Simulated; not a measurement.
Reaction (substitution at a C–I bond): `FC(F)(Br)I` + H–F → `FC(F)(F)Br` + HI

Program: an electronic-structure code. Geometries: PBE0-D4/def2-TZVP. ΔE: electronic, gas phase. CBS: MP2 limit from def2 TZ/QZ plus the TZ coupled-cluster correction, frozen cores. This one scheme is used for every species. DFT in def2-TZVPP. B3LYP here is the variant with VWN-RPA as its local correlation; programs differ in this. Elements past krypton have def2 core potentials. For Br, I outer-core shells are correlated without core-valence functions, which leaves a few kJ/mol of doubt a bond. Scalar relativity is left out up to krypton.

CCSD(T)/CBS gives -0.23 eV.

Problem. Another level gave -0.47 eV. Which?
A. ωB97X-V/def2-TZVPP
B. B3LYP-D4/def2-TZVPP
C. PBE-D4/def2-TZVPP
D. revPBE-D4/def2-TZVPP

Solution. A. ωB97X-V -0.47, PBE-D4 -0.28, B3LYP-D4 -0.34, revPBE-D4 -0.23 eV.

Largest T1 diagnostic among the species: 0.010.

From r2SCAN to r2SCAN0 (25 % exact exchange), in def2-TZVPP and without D4, ΔE moves by −0.06 eV. In def2-TZVPP, CCSD(T) changes the Hartree–Fock value by +0.40 eV (the triples alone add +0.07 eV) and MP2 changes it by +0.54 eV.

CCSD(T)/CBS has its own doubt, a few kJ/mol and more with outer-core shells, so smaller differences from it don't rank the levels.

Wall times of runs on species here (2 to 5 atoms): revPBE-D4/def2-TZVPP single point (4 runs), 0.15 to 1.6 s each; PBE0-D4/def2-TZVP vibrational analysis (4 runs), 1.2 to 55 s each. They ran on 2 to 4 threads of Arm Neoverse V2 (where recorded). Some hosts were shared, and the program was a development build.
